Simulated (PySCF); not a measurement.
C2H8O2Si, SMILES CO[Si@@H](C)O. Atoms are numbered in the order given.

```xyz
13

C      1.3277    -0.8288     1.3692
O      1.2756    -0.1107     0.1689
Si    -0.1336     0.3564    -0.5826
C     -1.2696    -1.0818    -0.8913
O     -0.9982     1.4165     0.3690
H      0.7439    -0.3423     2.1717
H      0.9485    -1.8610     1.2522
H      2.3751    -0.8929     1.7024
H      0.3397     1.0128    -1.8319
H     -2.1523    -0.7626    -1.4660
H     -0.7554    -1.8730    -1.4581
H     -1.6261    -1.5104     0.0583
H     -0.5711     2.2572     0.5576
```
Charge 0, spin multiplicity 1.

The structure is a stationary point at PBE0-D3(BJ)/def2-SVP. The structure was generated by enumeration; whether it is a known compound was not checked. The values are those of a single conformer.

Method: ωB97X/def2-TZVP (PySCF).

Atomic charges (e):

| atom | meta-Löwdin | IAO |
|---|---|---|
| C1 | -0.10 | … |
| O2 | -0.63 | … |
| Si3 | 1.22 | … |
| C4 | -0.63 | … |
| O5 | -0.77 | -0.81 |
| H6 | 0.10 | 0.12 |
| H7 | 0.10 | 0.12 |
| H8 | 0.12 | 0.15 |
| H9 | -0.15 | -0.18 |
| H10 | 0.13 | 0.16 |
| H11 | 0.13 | 0.16 |
| H12 | 0.13 | 0.16 |
| H13 | 0.35 | 0.37 |

Task: Complete the blanks. (The exact figures need the calculation; the answer reports its results.)

Result: 
- C1, IAO: -0.18
- O2, IAO: -0.66
- Si3, IAO: 1.37
- C4, IAO: -0.77

Computed Mayer and Wiberg (Löwdin basis) orders of the bonds:
| bond | Mayer | Wiberg |
|---|---|---|
| C1–O2 | 0.95 | 1.55 |
| O2–Si3 | 1.13 | 1.51 |
| Si3–C4 | 0.98 | 1.20 |
| Si3–O5 | 1.19 | 1.63 |
| C1–H6 | 0.97 | 0.94 |
| C1–H7 | 0.98 | 0.94 |
| C1–H8 | 0.98 | 0.94 |
| Si3–H9 | 0.96 | 0.91 |
| C4–H10 | 0.95 | 0.90 |
| C4–H11 | 0.95 | 0.90 |
| C4–H12 | 0.95 | 0.90 |
| O5–H13 | 0.88 | 1.02 |
